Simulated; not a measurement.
input.yaml

```yaml
crystal:
  periodic: [false, false, false]
  atoms:
    - { symbol: Ge, position_ang: [0.0, 0.0, 0.0] }
    - { symbol: H, position_ang: [0.0, 0.0, 1.9] }
    - { symbol: O, position_ang: [1.6691, 0.0, -0.5894] }
    - { symbol: H, position_ang: [1.9855, -0.9521, -0.7061] }
    - { symbol: H, position_ang: [-0.73, 1.2648, -0.5162] }
    - { symbol: Cl, position_ang: [-1.0456, -1.8115, -0.7393] }
    - { symbol: P, position_ang: [-2.3997, -0.4353, 0.8104] }
    - { symbol: H, position_ang: [-3.0211, -1.3889, -0.0386] }
    - { symbol: H, position_ang: [-2.368, -0.9351, 2.1391] }
    - { symbol: H, position_ang: [-0.9588, -0.1739, 1.9571] }
basis:
  gaussian: { orbitals: def2-SVP }
hamiltonian:
  xc: b3lyp
  dispersion: d4
relax:
  f_tol: 0.15
  max_steps: 25
  restrain:
    - { distance: [0, 6], at: 3.47, k: 30.0 }
    - { distance: [9, 1], at: 1.86, k: 30.0 }
    - { distance: [0, 1], at: 1.55, k: 30.0 }
    - { distance: [9, 6], at: 1.42, k: 30.0 }
```

Command:

```bash
$ dft run input.yaml --threads 4 --pin off --max-ram 5120MiB --backend cpu --events-out ev --progress --plain --runs-dir out
```

Hardware: 4 threads of Arm Neoverse V1, on a shared host.

Q: Roughly how long does this run take, and how much memory?

A: 23 s, with a peak of 0.28 GiB, for 10 ionic steps.
